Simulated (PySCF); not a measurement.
C2H7OSi, charge +1, singlet, geometry from GFN2-xTB (a state made from the parent by changing its charge).

Here is a job for PySCF.
```python
from pyscf import gto, scf, tdscf

mol = gto.Mole()
mol.atom = '''
    C     1.683993   -0.756279    0.186624
    Si   -0.013816    0.003130   -0.000529
    C    -1.715089   -0.722752    0.296654
    O     0.121224    1.497454   -0.492491
    H     1.867538   -1.087654    1.208630
    H     1.808385   -1.629555   -0.453619
    H     2.456738   -0.030615   -0.077445
    H    -2.320744   -0.703988   -0.611958
    H    -2.261364   -0.160003    1.056683
    H    -1.670028   -1.757932    0.632524
    H    -0.470307    2.220490   -0.707154
'''
mol.basis = '6-31g'
mol.charge = 1
mol.spin = 0
mol.verbose = 3
mol.build()

mf = scf.RHF(mol)
mf.kernel()
td = mf.TDA()
td.nstates = 5
td.kernel()
td.analyze()
```

### Question
What does this run give for the total energy, HOMO energy, lowest excitation energy found, number of basis functions?

### Answer

- total energy = -443.2853 Eh
- HOMO energy = -17.97 eV
- lowest excitation energy found = 6.85 eV
- number of basis functions = 54
